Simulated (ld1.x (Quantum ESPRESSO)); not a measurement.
Scattering properties, RRKJ potential for osmium (Os)

ld1.x (Quantum ESPRESSO) 7.5 input, shortened:

```
&input
   title='Os', zed=76., rel=1, dft='PBE', iswitch=3,
   config='[Xe] 4f14 5d6 6s0 6p0'
 /
 &inputp
   pseudotype=2, tm=.false., rho0=0.02, lloc=1,
   nlcc=.true., rcore=0.45
 /
4
5S  1  0   2.00   0.00  1.15  1.15  0.0
5D  3  2   6.00   0.00  1.65  1.65  0.0
4F  4  3  14.00   0.00  0.60  0.60  0.0
5P  2  1   6.00   0.00  1.15  1.15  0.0
 &test
   configts(1)='4f14 5s2 5p6 5d6 6s0 6p0'
 /
```

The phase is arctan(r·u′/u) with u = r·R(r), unwrapped; energies in Ry, scanned from -10 to 5 Ry. A pole is an energy at which the radial function vanishes at the test radius. The pseudo phase is shifted by a multiple of π to meet the all-electron one at the reference energy, and phase errors are pseudo minus all-electron; the curves can meet again beyond the range given. Levels narrower than the energy grid can be missing from the lists of poles.

```tsv
channel	radius (bohr)	reference energy (Ry)	poles, all-electron	poles, pseudo	unbroken range about the reference energy with phases within 0.05 rad	phase error 1 Ry above the reference energy (rad)
s	1.80	-7.99	-7.52	-7.52	below -1.0	-0.000
p	1.80	-5.00	-3.99	-3.99	below 2.0	-0.000
d	1.80	-1.68	0.89	0.89	the whole range	+0.000
f	1.80	-5.08	-5.04	-5.04	below 0.4	+0.002
```

A Bessel basis up to 400 Ry misses an occupied level by 0.49 Ry, so cutoffs and ghosts were not judged.

Phases in the p channel:

```json
{"E (Ry)": "-10.00", "all-electron": "1.335", "pseudo": "1.335"}
{"E (Ry)": "-9.76", "all-electron": "1.329", "pseudo": "1.329"}
{"E (Ry)": "-9.52", "all-electron": "1.322", "pseudo": "1.322"}
{"E (Ry)": "-9.28", "all-electron": "1.314", "pseudo": "1.314"}
{"E (Ry)": "-9.04", "all-electron": "1.306", "pseudo": "1.305"}
{"E (Ry)": "-8.80", "all-electron": "1.296", "pseudo": "1.296"}
{"E (Ry)": "-8.56", "all-electron": "1.285", "pseudo": "1.285"}
{"E (Ry)": "-8.32", "all-electron": "1.273", "pseudo": "1.272"}
{"E (Ry)": "-8.08", "all-electron": "1.258", "pseudo": "1.258"}
{"E (Ry)": "-7.84", "all-electron": "1.241", "pseudo": "1.240"}
{"E (Ry)": "-7.60", "all-electron": "1.220", "pseudo": "1.219"}
{"E (Ry)": "-7.36", "all-electron": "1.194", "pseudo": "1.194"}
{"E (Ry)": "-7.12", "all-electron": "1.161", "pseudo": "1.161"}
{"E (Ry)": "-6.88", "all-electron": "1.118", "pseudo": "1.117"}
{"E (Ry)": "-6.64", "all-electron": "1.057", "pseudo": "1.056"}
{"E (Ry)": "-6.40", "all-electron": "0.967", "pseudo": "0.966"}
{"E (Ry)": "-6.16", "all-electron": "0.820", "pseudo": "0.818"}
{"E (Ry)": "-5.92", "all-electron": "0.554", "pseudo": "0.552"}
{"E (Ry)": "-5.68", "all-electron": "0.059", "pseudo": "0.057"}
{"E (Ry)": "-5.44", "all-electron": "-0.582", "pseudo": "-0.584"}
{"E (Ry)": "-5.20", "all-electron": "-1.020", "pseudo": "-1.020"}
{"E (Ry)": "-4.96", "all-electron": "-1.252", "pseudo": "-1.253"}
{"E (Ry)": "-4.72", "all-electron": "-1.385", "pseudo": "-1.385"}
{"E (Ry)": "-4.48", "all-electron": "-1.468", "pseudo": "-1.468"}
{"E (Ry)": "-4.24", "all-electron": "-1.526", "pseudo": "-1.526"}
{"E (Ry)": "-4.00", "all-electron": "-1.569", "pseudo": "-1.569"}
{"E (Ry)": "-3.76", "all-electron": "-1.602", "pseudo": "-1.603"}
{"E (Ry)": "-3.52", "all-electron": "-1.630", "pseudo": "-1.630"}
{"E (Ry)": "-3.28", "all-electron": "-1.653", "pseudo": "-1.654"}
{"E (Ry)": "-3.04", "all-electron": "-1.673", "pseudo": "-1.674"}
{"E (Ry)": "-2.80", "all-electron": "-1.691", "pseudo": "-1.692"}
{"E (Ry)": "-2.56", "all-electron": "-1.708", "pseudo": "-1.710"}
{"E (Ry)": "-2.32", "all-electron": "-1.724", "pseudo": "-1.726"}
{"E (Ry)": "-2.08", "all-electron": "-1.739", "pseudo": "-1.741"}
{"E (Ry)": "-1.84", "all-electron": "-1.754", "pseudo": "-1.756"}
{"E (Ry)": "-1.60", "all-electron": "-1.769", "pseudo": "-1.772"}
{"E (Ry)": "-1.36", "all-electron": "-1.784", "pseudo": "-1.787"}
{"E (Ry)": "-1.12", "all-electron": "-1.800", "pseudo": "-1.803"}
{"E (Ry)": "-0.88", "all-electron": "-1.816", "pseudo": "-1.820"}
{"E (Ry)": "-0.64", "all-electron": "-1.833", "pseudo": "-1.837"}
{"E (Ry)": "-0.40", "all-electron": "-1.851", "pseudo": "-1.856"}
{"E (Ry)": "-0.16", "all-electron": "-1.871", "pseudo": "-1.877"}
{"E (Ry)": "0.08", "all-electron": "-1.892", "pseudo": "-1.899"}
{"E (Ry)": "0.32", "all-electron": "-1.915", "pseudo": "-1.925"}
{"E (Ry)": "0.56", "all-electron": "-1.942", "pseudo": "-1.953"}
{"E (Ry)": "0.80", "all-electron": "-1.972", "pseudo": "-1.986"}
{"E (Ry)": "1.04", "all-electron": "-2.006", "pseudo": "-2.023"}
{"E (Ry)": "1.28", "all-electron": "-2.046", "pseudo": "-2.067"}
{"E (Ry)": "1.52", "all-electron": "-2.093", "pseudo": "-2.120"}
{"E (Ry)": "1.76", "all-electron": "-2.149", "pseudo": "-2.185"}
{"E (Ry)": "2.00", "all-electron": "-2.217", "pseudo": "-2.264"}
{"E (Ry)": "2.24", "all-electron": "-2.301", "pseudo": "-2.363"}
{"E (Ry)": "2.48", "all-electron": "-2.406", "pseudo": "-2.489"}
{"E (Ry)": "2.72", "all-electron": "-2.537", "pseudo": "-2.647"}
{"E (Ry)": "2.96", "all-electron": "-2.700", "pseudo": "-2.842"}
{"E (Ry)": "3.20", "all-electron": "-2.897", "pseudo": "-3.071"}
{"E (Ry)": "3.44", "all-electron": "-3.122", "pseudo": "-3.313"}
{"E (Ry)": "3.68", "all-electron": "-3.353", "pseudo": "-3.544"}
{"E (Ry)": "3.92", "all-electron": "-3.571", "pseudo": "-3.744"}
{"E (Ry)": "4.16", "all-electron": "-3.758", "pseudo": "-3.906"}
{"E (Ry)": "4.40", "all-electron": "-3.910", "pseudo": "-4.035"}
{"E (Ry)": "4.64", "all-electron": "-4.033", "pseudo": "-4.136"}
{"E (Ry)": "4.88", "all-electron": "-4.130", "pseudo": "-4.217"}
```

Cost: the calculation behind this took 2.9 s (wall time) on one thread (processor not recorded).
